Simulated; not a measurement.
Input:

Input:
```yaml
crystal:
  periodic: [false, false, false]
  atoms:
    - {symbol: C, position_ang: [1.98961113, -1.21143039, -0.43394223]}
    - {symbol: C, position_ang: [1.67721269, -0.01083572, 0.40255234]}
    - {symbol: C, position_ang: [0.46472078, 0.63852387, 0.56760439]}
    - {symbol: C, position_ang: [-0.80640109, 0.35765503, 0.08475345]}
    - {symbol: C, position_ang: [-1.92536942, 1.31988098, 0.34084552]}
    - {symbol: C, position_ang: [-1.18085886, -0.85109087, -0.71915316]}
    - {symbol: H, position_ang: [1.48674854, -1.18812755, -1.40167306]}
    - {symbol: H, position_ang: [3.06289430, -1.27660073, -0.61749405]}
    - {symbol: H, position_ang: [1.69623759, -2.14740734, 0.05722968]}
    - {symbol: H, position_ang: [2.51321619, 0.41082902, 0.94838165]}
    - {symbol: H, position_ang: [0.52195974, 1.53412687, 1.18136601]}
    - {symbol: H, position_ang: [-2.36173263, 1.67489404, -0.60085248]}
    - {symbol: H, position_ang: [-2.74290084, 0.84020552, 0.89174546]}
    - {symbol: H, position_ang: [-1.59655367, 2.19072307, 0.90770948]}
    - {symbol: H, position_ang: [-1.16150918, -0.63648315, -1.79525590]}
    - {symbol: H, position_ang: [-0.52786322, -1.70071584, -0.54167206]}
    - {symbol: H, position_ang: [-2.20398813, -1.15766109, -0.48544673]}
basis:
  gaussian:
    orbitals: def2-TZVPD
hamiltonian:
  xc: {name: B3LYP}
magnetization: {spin_polarized: true, initial_magnetization: 1}
output: {forces: true}
```

### Question
Predict the final energy.

### Answer
-235.30424 Eh (B3LYP/def2-TZVPD). The basis has 321 functions.

It need not be the lowest isomer of its formula.
